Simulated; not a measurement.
Values are calculated unless marked as measured or tabulated.
Question: These are the eigenvalues of the occupied orbitals of an atom or ion with whole-number occupations (eV). Level of theory: Dirac Kohn-Sham, PBE, spin-unpolarised, spherical densities, finite nucleus; Fermi nuclear charge, rms radius of each element as measured or else 0.836 A^(1/3) + 0.57 fm (a radial shooting solver on a logarithmic mesh with Libxc functionals).

1s1/2: -134847.2
2s1/2: -32681.29
2p1/2: -32085.82
2p3/2: -27397.09

Which element is it, and in what charge state? The configuration may be excited. Open shells, if any, fill j = l - 1/2 first.

Answer: Z = 95, americium, charge +86: Am86+ in [He] 2s2 2p5. The list shows which subshells hold electrons but not how many an open one holds; the 1s level, -4955.5 hartree, gives Z - s = 99.6 by -(Z - s)^2/2, which with screening and relativity narrows Z to a few neighbours, and the depths of the outer levels then fix element, charge and occupations together.

Time and hardware: the calculation behind this took 0.03 s (wall time) on one thread (processor not recorded).
